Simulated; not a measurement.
Species: the lead ion Pb36+. Configuration: [Kr] 4d10 (the NIST ground configuration). Method: scalar-relativistic Kohn-Sham, r2SCAN, spin-polarised, spherical densities, finite nucleus; meta-GGA in the generalised Kohn-Sham scheme; Fermi nuclear charge, rms radius 5.5012 fm; computed with a radial shooting solver on a logarithmic mesh with Libxc functionals.

Normalised radial functions P(r) = r R(r), r in bohr:

r             3d       4s       4p
0.001816  0.0003   0.3311   0.0199
0.002048  0.0004   0.3561   0.0242
0.002309  0.0006   0.3817   0.0294
0.002603  0.0008   0.4076   0.0357
0.002935  0.0011   0.4334   0.0433
0.003309  0.0015   0.4585   0.0525
0.003731  0.0020   0.4823   0.0636
0.004207  0.0028   0.5039   0.0770
0.004743  0.0039   0.5222   0.0929
0.005348  0.0053   0.5360   0.1120
0.006078  0.0075   0.5442   0.1362
0.006853  0.0102   0.5441   0.1632
0.007726  0.0140   0.5345   0.1948
0.008711  0.0192   0.5134   0.2315
0.009822  0.0262   0.4789   0.2738
0.01107   0.0357   0.4291   0.3219
0.01249   0.0485   0.3622   0.3759
0.01408   0.0655   0.2770   0.4354
0.01587   0.0882   0.1731   0.4996
0.0179    0.1182   0.0511   0.5670
0.02018   0.1574  -0.0867   0.6352
0.02275   0.2082  -0.2361   0.7007
0.02565   0.2734  -0.3906   0.7588
0.02916   0.3622  -0.5504   0.8056
0.03287   0.4667  -0.6828   0.8276
0.03706   0.5950  -0.7835   0.8197
0.04179   0.7493  -0.8369   0.7732
0.04712   0.9308  -0.8271   0.6798
0.05312   1.1388  -0.7413   0.5338
0.0599    1.3700  -0.5721   0.3332
0.06753   1.6173  -0.3212   0.0823
0.07614   1.8698  -0.0025  -0.2064
0.08585   2.1122   0.3556  -0.5107
0.0968    2.3258   0.7104  -0.7986
0.1091    2.4894   1.0077  -1.0304
0.1231    2.5815   1.1895  -1.1628
0.1399    2.5812   1.1985  -1.1505
0.1577    2.4783   1.0008  -0.9680
0.1778    2.2779   0.6051  -0.6180
0.2005    1.9949   0.0524  -0.1279
0.226     1.6557  -0.5807   0.4453
0.2548    1.2946  -1.1920   1.0202
0.2873    0.9489  -1.6776   1.5072
0.324     0.6478  -1.9563   1.8278
0.3653    0.4080  -1.9937   1.9366
0.4118    0.2347  -1.8110   1.8341
0.4643    0.1220  -1.4765   1.5655
0.5236    0.0567  -1.0802   1.2049
0.595     0.0218  -0.6829   0.8093
0.6709    0.0076  -0.3915   0.4945
0.7564    0.0023  -0.1963   0.2664
0.8529    0.0006  -0.0850   0.1249
0.9616    0.0001  -0.0313   0.0503
1.084     0.0000  -0.0096   0.0170
1.222     0.0000  -0.0024   0.0048

3d: eigenvalue -3950.1 eV, 0 radial nodes, <r> = 0.159 bohr, 90 % of the charge inside 0.245 bohr. 4s: eigenvalue -2180.5 eV, 3 radial nodes at r = 0.0187, 0.0762, 0.203 bohr, <r> = 0.361 bohr, 90 % of the charge inside 0.513 bohr. 4p: eigenvalue -1949.3 eV, 2 radial nodes at r = 0.0700, 0.206 bohr, <r> = 0.377 bohr, 90 % of the charge inside 0.539 bohr.

The calculation behind this took 0.26 s of wall time on one thread (processor not recorded).
